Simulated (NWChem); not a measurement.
# CH$_{7}$BO; SMILES of its parts BC.O

```xyz
10

B      0.7313     0.1552     0.0116
H      1.4083    -0.0249    -0.9707
H      1.3034    -0.0359     1.0635
C     -0.3237     1.3500    -0.0283
H     -1.0246     1.3630     0.8210
H     -0.9163     1.3811    -0.9521
H      0.2267     2.3006     0.0244
O     -0.2783    -1.3105    -0.0764
H     -0.8240    -1.3185     0.7295
H      0.3387    -2.0578     0.0078
```
Atoms are numbered in this order, from 1.

Computed with NWChem. Medium grid unless said otherwise, to which SCAN and Minnesota functionals are sensitive. Structure relaxed at the B3LYP/6-31G* (spherical d) level. Total energies of different functionals are on different scales.

| level | energy (Ha) | highest occupied level (eV) | orbital gap (eV) | dipole (D) |
|---|---|---|---|---|
| B3LYP/def2-SVP | -142.2803 | (withheld) | (withheld) | 3.99 |
| PBE/def2-SVP | -142.0754 | -6.27 | 5.60 | 4.00 |
| N12/def2-SVP | -142.2225 | -6.16 | 5.54 | 3.97 |
| MN15-L/def2-SVP | -142.0986 | -6.79 | 6.78 | 4.03 |
| BHandHLYP/def2-SVP | -142.1889 | -9.13 | 10.24 | 3.99 |
| MN15/def2-SVP | -142.0829 | -8.36 | 9.68 | 4.07 |
| MPW1K/def2-SVP | -142.2383 | -8.81 | 9.82 | 4.01 |

### Question
Fill in the missing entries.

### Answer

- B3LYP/def2-SVP, highest occupied level (eV): -7.52
- B3LYP/def2-SVP, orbital gap (eV): 7.45
